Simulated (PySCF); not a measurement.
## MP2, SCS-MP2 and SOS-MP2 from spin components

System: C4H5 (SMILES [CH-]1[C@@H]2C[C@H]12), charge -1, singlet, at a GFN2-xTB geometry. Level: MP2/def2-SVP (PySCF). Sums are taken with unrounded values, so a last digit can differ.

PySCF was given this input:
```python
from pyscf import gto, scf, mp

mol = gto.Mole()
mol.atom = '''
    C    -0.01348128    1.18155902    0.44895058
    C     0.00640291   -1.09047136    0.32460397
    C     0.75400431    0.06221722   -0.26521490
    C    -0.75049844    0.04972316   -0.27751056
    H    -0.01520664    2.09591209   -0.26903994
    H    -0.00145211   -1.21255464    1.40980063
    H     0.01870869   -2.05397794   -0.20208349
    H     1.39180994   -0.01229614   -1.15053042
    H    -1.37242485   -0.03525157   -1.17312134
'''
mol.basis = 'def2-svp'
mol.charge = -1
mol.verbose = 4
mol.max_memory = 1800
mol.build()

mf = scf.RHF(mol)
mf.kernel()

pt = mp.MP2(mf, frozen=4)
pt.kernel()
print('E(MP2) = %.10f' % pt.e_tot)
```

It gave an SCF energy of -154.058177 Eh, a same-spin correlation energy of -0.138382 Eh and an opposite-spin one of -0.419404 Eh.

Work out the MP2, SCS-MP2 (6/5 and 1/3) and SOS-MP2 (1.3 and 0) correlation and total energies.

MP2: -0.419404 + (-0.138382) = -0.557786 Eh, total -154.615963 Eh, as the program printed. SCS-MP2: 1.2 × (-0.419404) + (-0.138382)/3 = -0.549412 Eh, total -154.607589 Eh. SOS-MP2: 1.3 × (-0.419404) = -0.545225 Eh, total -154.603402 Eh. Opposite spins carry 75 % of the MP2 correlation; same-spin pairs are already kept apart by exchange.
